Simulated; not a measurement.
The gradient vanishes at this geometry of [Cl4HSi2]+.

```xyz
7

Cl     2.4804    -1.3608    -0.2029
Si     1.2520     0.2000    -0.3070
Si    -1.0655    -0.0333     0.2252
Cl    -1.0611    -0.6271     2.1557
Cl    -1.7405    -1.4272    -1.0696
Cl    -1.8346     1.8083    -0.0687
H      1.9694     1.4401    -0.7328
```
Charge +1, spin multiplicity 1.

Question: Is this stationary point a minimum or a saddle point for PBE/def2-TZVP, unrestricted as run? Give the evidence from the Hessian.

Answer: First-order saddle, 43i cm⁻¹. Modes (cm⁻¹): 43i, 42, 49, 127, 163, 170 (the lowest ones). The lowest imaginary mode moves mainly H7. Stepping along it and relaxing lowers the energy by 5.80 kcal/mol: it rearranges (formed Si2–Cl5), SMILES Cl[Si@H]1[Cl+][Si]1(Cl)Cl, and the point group is then C1 (minimum). At this point <S²> = 0.00.
